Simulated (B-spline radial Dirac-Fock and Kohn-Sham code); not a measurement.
**What relativity does to the binding energies of Es¹⁰⁺**

System: the Es¹⁰⁺ ion, configuration [Xe] 4f14 5d10 5f7 6s2 6p2.

Both columns are ΔSCF binding energies of the configuration average from a radial finite-basis atomic code: non-relativistic Hartree-Fock with a point nucleus, and Dirac-Fock with a finite nucleus and the Coulomb interaction alone, averaged over the two j levels with weights 2j+1.

| shell | Hartree-Fock (eV) | Dirac-Fock (eV) | shift (eV) | shift (%) |
| --- | --- | --- | --- | --- |
| 1s | 117804.7 | 139525.7 | +21721.03 | +18.44 |
| 2s | 21024.2 | 27107.6 | +6083.37 | +28.94 |
| 2p | 20369.7 | 22483.4 | +2113.70 | +10.38 |
| 3s | 5610.2 | 7195.8 | +1585.60 | +28.26 |
| 3p | 5285.8 | 5898.7 | +612.91 | +11.60 |
| 3d | 4686.2 | 4656.0 | -30.13 | -0.64 |
| 4s | 1625.9 | 2072.2 | +446.32 | +27.45 |
| 4p | 1470.9 | 1637.9 | +167.01 | +11.35 |
| 4d | 1183.2 | 1172.2 | -11.05 | -0.93 |
| 4f | 780.5 | 729.8 | -50.71 | -6.50 |
| 5s | 495.7 | 613.1 | +117.41 | +23.68 |
| 5p | 430.0 | 469.6 | +39.60 | +9.21 |
| 5d | 312.4 | 306.7 | -5.72 | -1.83 |
| 5f | 174.4 | 163.8 | -10.54 | -6.04 |
| 6s | 179.5 | 209.3 | +29.82 | +16.61 |
| 6p | 159.1 | 168.4 | +9.28 | +5.83 |

Relativity binds 1s, 2s, 2p, 3s, 3p, 4s, 4p, 5s, 5p, 6s, 6p more strongly, among those listed most of all 2s in relative terms, and 3d, 4d, 4f, 5d, 5f more weakly, because the contracted s and p shells screen the nucleus better.

Values without a named source are computed, but for edge energies of neutral atoms, which are taken from tables.
